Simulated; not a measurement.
Reactions of Cl$_{3}$HO$_{2}$W, SMILES `[O]=[W]([OH])([Cl])([Cl])[Cl]`.

Gas-phase electronic energies from the program, PBE0-D4/def2-TZVP geometries. CBS: MP2 limit from def2 TZ/QZ plus the TZ coupled-cluster correction, frozen cores. This one scheme is used for every species. def2 core potentials past Kr. For W outer-core shells are correlated without core-valence functions, which leaves a few kJ/mol of doubt a bond. Each species was taken in one conformer, which may not be the lowest.

(1) Order these by ΔE at CCSD(T)/CBS, lowest first. (Estimate.)
A. `[O]=[W]([OH])([Cl])([Cl])[Cl]` + H₂O → `[O]=[W]([OH])([OH])([Cl])[Cl]` + HCl
B. `[O]=[W]([OH])([Cl])([Cl])[Cl]` + H–F → `[O]=[W]([OH])([F])([Cl])[Cl]` + HCl
C. `[O]=[W]([OH])([Cl])([Cl])[Cl]` + CH₃OH → `C[O][W](=[O])([Cl])([Cl])[Cl]` + H₂O
D. `[O]=[W]([OH])([Cl])([Cl])[Cl]` + H–F → `[O]=[W]([F])([Cl])([Cl])[Cl]` + H₂O

Largest T1 diagnostic: 0.021, for `[O]=[W]([OH])([OH])([Cl])[Cl]`.

## Answers

(1) C (-38.3 kJ/mol), D (-18.5 kJ/mol), B (-7.0 kJ/mol), A (+3.4 kJ/mol).

Wall times of runs on species here: PBE0-D4/def2-TZVP vibrational analysis (8 runs), 0.8 s to 2.9 min each. They ran on 2 to 4 threads of various AMD EPYC and Arm Neoverse processors (where recorded), plus one NVIDIA H100 GPU for one of the runs. Some shared hosts and GPUs; development build.
